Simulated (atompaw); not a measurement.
## Building the PAW (atompaw) potential for K (Z = 19) (PBE, scalar-relativistic).

* Element: potassium (K)
* Generator: atompaw 4.2.0.5
* Type: PAW
* Functional: PBE
* Relativity: scalar-relativistic
* Frozen core: [Ne]
* Valence charge: 9
* Reference configuration: 3s2 3p6 3d0 4s0.75 4p0 (charge +0.25)
* Partial waves: 3s (bound): rc 2.25 bohr; 4s (bound): rc 1.90 bohr; 3p (bound): rc 1.50 bohr; 4p (bound, empty): rc 2.30 bohr; 3d (bound, empty): rc 3.00 bohr; 3d channel at 1.3 Ry: rc 3.00 bohr
* Local potential: troulliermartins scheme with l = 3 at 0 Ry, radius 2.40 bohr
* Core correction: smooth core density matched at 2.75 bohr
* Augmentation charge: sinc compensation charge, radius 2.35 bohr; PAW radius 3.00 bohr; waves and projectors: modrrkj vanderbiltortho

Calculated quality:

* Cutoffs needed: 25 Ry and 45 Ry (the cutoffs (Ry, on a coarse ladder) from which the occupation-weighted sum of valence levels, in a spherical-Bessel basis at the reference potential, stays within 10 and 1 mRy of its value at 400 Ry)
* Ghost test: no extra level below or beside the all-electron valence levels (s, p, d, f tested) (spherical-Bessel basis up to 400 Ry, 20 bohr box)
* Lowest eigenvalue of the overlap operator: 0.62 (s channel)
* Overlap eigenvalues printed by atompaw (projector basis): 0.744, 1.63, 18, 32.6, 33.3, 3.8e+04
* Share of each valence orbital outside the PAW sphere: 3s 0 %, 4s 85 %, 3p 2 %, 4p 96 %, 3d 84 %

Generation and tests took about 10 s on one core of a shared server CPU.
